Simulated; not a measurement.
Species: Sb2+. Configuration: [Kr] 4d9.75 5s2 5p1 6p0.25 (fractional occupations, a model configuration). Method: scalar-relativistic Kohn-Sham, BLYP, spin-polarised, spherical densities, point nucleus; open shells are filled with parallel spins first (spin-orbit coupling, left out, can overturn this in heavy ions); computed with a radial shooting solver on a logarithmic mesh with Libxc functionals.

X-ray form factor f0, the Fourier transform of the density (f0(0) = 49):

sin(theta)/lambda (1/angstrom),f0 (electrons)
0.05,48.215
0.1,46.290
0.15,43.774
0.2,40.984
0.25,38.171
0.3,35.490
0.4,30.715
0.5,26.778
0.6,23.665
0.8,19.430
1,16.671
1.25,13.852
1.5,11.316
2,7.630

The run behind this needed 0.29 s (wall time) on one thread (processor not recorded).
